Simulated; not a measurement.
`C[SiH](C)[SnH3]` + `BN[SiH2]C` → `BN([SiH2]C)[SiH](C)C` + `[SnH4]`  (cleavage of the Si–Sn bond)

Calculated with an electronic-structure code (gas phase, PBE0-D4/def2-TZVP geometries, no zero-point term in ΔE). CCSD(T)/CBS adds triple-zeta CCSD(T) − MP2 to the extrapolated MP2 energy (def2 sets, frozen cores). This one scheme is used for every species. DFT in def2-TZVPP. B3LYP here is the variant with VWN-RPA as its local correlation; programs differ in this. def2 core potentials past Kr. For Sn outer-core shells are correlated without core-valence functions, which leaves a few kJ/mol of doubt a bond. One conformer a species, not always the lowest.

**Question.** Is it downhill or uphill in electronic energy at CCSD(T)/CBS, and by how much? (Best estimate.)

**Answer.** Computed: Downhill: ΔE = -0.27 eV.

**Question.** What do these levels give: r2SCAN-D4, B3LYP-D4, ωB97X-V, ωB97M-V, B2PLYP, PBE, PBE0, SCS-MP2/def2-TZVPP, CCSD(T)/def2-TZVPP, HF/def2-QZVPP, SCS-MP2/def2-QZVPP, MP2/CBS(def2)? (Best estimate.)

**Answer.** The calculation gave: r2SCAN-D4 -0.27, B3LYP-D4 -0.30, ωB97X-V -0.32, ωB97M-V -0.35, B2PLYP -0.25, PBE -0.06, PBE0 -0.13, SCS-MP2/def2-TZVPP -0.35, CCSD(T)/def2-TZVPP -0.34, HF/def2-QZVPP -0.33, SCS-MP2/def2-QZVPP -0.32, MP2/CBS(def2) -0.27 eV.

Largest T1 diagnostic among the species: 0.013.

The D4 term adds −0.15 eV with B3LYP and −0.09 eV with PBE0; it sums over pairs of atoms, weighted by their polarisabilities, and B3LYP, whose exchange is more repulsive, gets the larger term. From PBE to PBE0 (25 % exact exchange), in def2-TZVPP and without D4, ΔE moves by −0.06 eV.

Wall-clock times of runs on species here (5 to 21 atoms): PBE0-D4/def2-TZVPP single point (4 runs), 0.6 to 9 s each on 2 to 4 threads, plus one NVIDIA H100 GPU for 2 of the runs; PBE0-D4/def2-TZVP vibrational analysis (2 runs), 22 s to 3.8 min each on 2 threads. The processor was AMD EPYC 7R13 (where recorded). Some hosts and some GPUs were shared, so the times are rough. The program was a development build.
